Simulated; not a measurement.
The numbers below are computed, except where a source is named.
Species: the hassium ion Hs+. Configuration: [Rn] 5f14 6d6 7s1 (not the ground configuration).

Code: a radial shooting solver on a logarithmic mesh with Libxc functionals. Model: scalar-relativistic Kohn-Sham, r2SCAN, spin-polarised, spherical densities, finite nucleus; open shells are filled with parallel spins first (spin-orbit coupling, left out, can overturn this in heavy ions); meta-GGA in the generalised Kohn-Sham scheme; Fermi nuclear charge, rms radius 5.97 fm (estimated from 0.836 A^(1/3) + 0.57 fm).

Energy parts (eV):
total: -1157307.53
kinetic: 1486502.41
electron-nucleus: -3043027.41
Hartree: 416524.34
exchange-correlation: -17306.88

Orbitals (lengths in bohr, moments of r in powers of bohr):
orbital	occ.	eigenvalue (eV)	<1/r>	<r^2>
1s up	1	-174309.1	170.6	0.0001598
1s down	1	-174309.1	170.6	0.0001598
2s up	1	-34903.71	40.33	0.002333
2s down	1	-34903.55	40.33	0.002333
2p up	3	-26891.14	29.85	0.002341
2p down	3	-26890.99	29.85	0.002341
3s up	1	-9277.692	14.51	0.01509
3s down	1	-9277.667	14.51	0.01509
3p up	3	-7122.448	11.66	0.01763
3p down	3	-7122.419	11.66	0.01763
3d up	5	-5705.895	10.55	0.01499
3d down	5	-5705.799	10.55	0.01499
4s up	1	-2604.363	6.351	0.06765
4s down	1	-2604.248	6.350	0.06765
4p up	3	-1904.380	5.277	0.08376
4p down	3	-1904.296	5.277	0.08376
4d up	5	-1362.305	4.731	0.09045
4d down	5	-1362.190	4.731	0.09044
4f up	7	-844.3579	4.375	0.08291
4f down	7	-844.2392	4.375	0.08291
5s up	1	-652.5094	2.971	0.2673
5s down	1	-652.1720	2.971	0.2674
5p up	3	-424.1097	2.469	0.3528
5p down	3	-423.8364	2.469	0.3529
5d up	5	-230.2475	2.101	0.4600
5d down	5	-230.0104	2.101	0.4598
5f up	7	-51.8662	1.626	0.7612
5f down	7	-51.3465	1.633	0.7477
6s up	1	-114.7213	1.311	1.191
6s down	1	-113.7257	1.322	1.172
6p up	3	-57.4159	0.9987	1.917
6p down	3	-55.0439	1.018	1.847
6d up	5	-14.4971	0.6484	4.510
6d down	1	-10.7551	0.6473	4.772
7s up	1	-16.5079	0.4928	7.429
7s down	0	-12.5064	0.4597	8.540

The highest occupied level is 6d down at -10.755 eV. The configuration is held as typed, so some empty levels lie below it. Summed over all electrons, <r^2> = 69.22 bohr^2, which gives a Langevin (diamagnetic) susceptibility term of -54.8 x 10^-6 cm^3/mol. The density falls to 0.001 e/bohr^3 at r = 4.20 bohr. The electron density at the nucleus is 2.819e+07 e/bohr^3 (large components only). Spin moment in Bohr magnetons: 5.

The calculation behind this needed 0.45 s of wall time on one thread (processor not recorded).
